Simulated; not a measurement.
Results at the PBE0-D4/def2-TZVP geometry: zero-point energy (PBE0-D4/def2-TZVP) 127.1 kJ/mol; size of the dipole moment (B3LYP/def2-TZVPP) 4.11 D; HOMO–LUMO gap (PBE/def2-TZVPP) 4.50 eV.

Question: Which molecule gave them?
A. `N#C[CH2][AlH2]`
B. `N=[C]1[CH2][AlH]1`
C. `CBNC=[Se]`
D. `C#[C][AlH][NH2]`

Answer: A. The others give `CBNC=[Se]`: 220.9, 2.78, 2.10; `N=[C]1[CH2][AlH]1`: 134.4, 2.83, 2.30; `C#[C][AlH][NH2]`: 135.0, 1.12, 4.49.

B3LYP here is the variant with VWN-RPA as its local correlation; programs differ in this.

Wall times of runs on species here: PBE0-D4/def2-TZVP vibrational analysis (4 runs), 80 s to 7.5 min each. They ran on 2 to 4 threads of Arm Neoverse V1 or Arm Neoverse V2 (where recorded). Some shared hosts; development build.
